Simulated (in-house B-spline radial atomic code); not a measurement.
Inner levels of mendelevium as electrons are removed. A shift is the extra binding of the orbital against the neutral atom ([Rn] 5f13 7s2). Computed with a B-spline radial code for spherical atoms: non-relativistic Hartree-Fock, average of the configuration, point nuclei.

This level leaves out relativity, spin-orbit splitting included, which matters for heavy ions.

| ion | configuration | shift of 1s (eV) | shift of 2p (eV) | shift of 3d (eV) | radius of 1s (bohr) | radius of 2p (bohr) | radius of 3d (bohr) | Σ<r²> (bohr²) | change of density at nucleus (bohr⁻³) |
| --- | --- | --- | --- | --- | --- | --- | --- | --- | --- |
| Md37+ | [Kr] 4d10 4f14 5s2 5p2 | 1238.52 | 1229.28 | 1206.62 | 0.014962 | 0.052568 | 0.12572 | 5.2602 | 507.05 |
| Md38+ | [Kr] 4d10 4f14 5s2 5p1 | ? | ? | ? | ? | ? | ? | ? | ? |
| Md39+ | [Kr] 4d10 4f14 5s2 | 1349.99 | 1336.19 | 1308.95 | 0.014961 | 0.052564 | 0.12567 | 4.4399 | 602.83 |
| Md40+ | [Kr] 4d10 4f14 5s1 | 1405.99 | 1390.34 | 1361.06 | 0.014961 | 0.052562 | 0.12565 | 4.0506 | -245.26 |
| Md41+ | [Kr] 4d10 4f14 | 1462.61 | 1445.04 | 1413.67 | 0.014961 | 0.05256 | 0.12562 | 3.6686 | -1116.49 |
| Md42+ | [Kr] 4d10 4f13 | 1550.58 | 1534.42 | 1502.39 | 0.014961 | 0.052562 | 0.12555 | 3.5343 | -1051.06 |
| Md43+ | [Kr] 4d10 4f12 | 1639.97 | 1625.26 | 1592.45 | 0.014961 | 0.052563 | 0.12547 | 3.4042 | -983.75 |
| Md44+ | [Kr] 4d10 4f11 | ? | ? | ? | ? | ? | ? | ? | ? |
| Md45+ | [Kr] 4d10 4f10 | 1823 | 1811.28 | 1776.55 | 0.014961 | 0.052566 | 0.1253 | 3.1556 | -843.39 |
| Md46+ | [Kr] 4d10 4f9 | ? | ? | ? | ? | ? | ? | ? | ? |
| Md47+ | [Kr] 4d10 4f8 | 2011.67 | 2003.05 | 1965.89 | 0.014962 | 0.05257 | 0.12511 | 2.9216 | -695.45 |
| Md48+ | [Kr] 4d10 4f7 | 2108.11 | 2101.09 | 2062.51 | 0.014962 | 0.052571 | 0.12502 | 2.8096 | -618.64 |
| Md49+ | [Kr] 4d10 4f6 | 2205.95 | 2200.56 | 2160.42 | 0.014962 | 0.052573 | 0.12492 | 2.7009 | -539.93 |

(1) Fill in the row of Md38+.

(2) Fill in the row of Md44+.

(3) Fill in the row of Md46+.

## Answers

(1) shift of 1s (eV): 1293.92; shift of 2p (eV): 1282.44; shift of 3d (eV): 1257.53; radius of 1s (bohr): 0.014961; radius of 2p (bohr): 0.052566; radius of 3d (bohr): 0.1257; Σ<r²> (bohr²): 4.846; change of density at nucleus (bohr⁻³): 554.52.

(2) shift of 1s (eV): 1730.78; shift of 2p (eV): 1717.55; shift of 3d (eV): 1683.84; radius of 1s (bohr): 0.014961; radius of 2p (bohr): 0.052565; radius of 3d (bohr): 0.12539; Σ<r²> (bohr²): 3.278; change of density at nucleus (bohr⁻³): -914.52.

(3) shift of 1s (eV): 1916.63; shift of 2p (eV): 1906.44; shift of 3d (eV): 1870.57; radius of 1s (bohr): 0.014962; radius of 2p (bohr): 0.052568; radius of 3d (bohr): 0.12521; Σ<r²> (bohr²): 3.0369; change of density at nucleus (bohr⁻³): -770.37.

Cost: 14 timed runs behind this needed 0.05 to 0.15 s of wall time each (median 0.09 s), on one thread (processor not recorded).
